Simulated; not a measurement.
Reactions of CH7NSiZn, SMILES `C[SiH2][NH][ZnH]`.

Computed with an electronic-structure code on PBE0-D4/def2-TZVP structures; ΔE is electronic, products minus reactants. CCSD(T)/CBS is the MP2 limit (def2-TZVPP, def2-QZVPP) plus CCSD(T) − MP2 in def2-TZVPP, frozen cores. This one scheme is used for every species. For Se outer-core shells are correlated without core-valence functions, which leaves a few kJ/mol of doubt a bond. Scalar relativity is left out up to krypton. Each species was taken in one conformer, which may not be the lowest.

| reaction | MP2/CBS(def2) (kJ/mol) | CCSD(T)/CBS(def2) (kJ/mol) |
| --- | --- | --- |
| `C[SiH2][NH][ZnH]` + `OC(F)F` → `FC(F)[O][ZnH]` + `C[SiH2]N` | -31 | -35 |
| `C[SiH2][NH][ZnH]` + `NC[SiH3]` → `N[CH]([SiH3])[ZnH]` + `C[SiH2]N` | 71 | 71 |
| `C[SiH2][NH][ZnH]` + CH₃OH → `CO[SiH2]C` + `[NH2][ZnH]` | -25 | -25 |
| `C[SiH2][NH][ZnH]` + `C[SiH2]O` → `C[SiH2][O][ZnH]` + `C[SiH2]N` | -34 | -36 |
| `C[SiH2][NH][ZnH]` + `B[SeH]` → `B[Se][SiH2]C` + `[NH2][ZnH]` | 0 | 5 |
| `C[SiH2][NH][ZnH]` + `O[SiH2]F` → `C[SiH2]O[SiH2]F` + `[NH2][ZnH]` | -44 | -44 |
| `C[SiH2][NH][ZnH]` + `[OH][Al]([F])[SiH3]` → `[OH][Al]([F])[ZnH]` + `C[SiH2]N[SiH3]` | -38 | -39 |

Largest T1 diagnostic: 0.016, for `[NH2][ZnH]`.

Wall times of runs on species here: PBE0-D4/def2-TZVP vibrational analysis (16 runs), 24 s to 4.7 min each. They ran on 2 to 4 threads of various AMD EPYC, Arm Neoverse and Intel Xeon processors (where recorded), plus one NVIDIA H100 GPU for one of the runs. Some shared hosts and GPUs; development build.
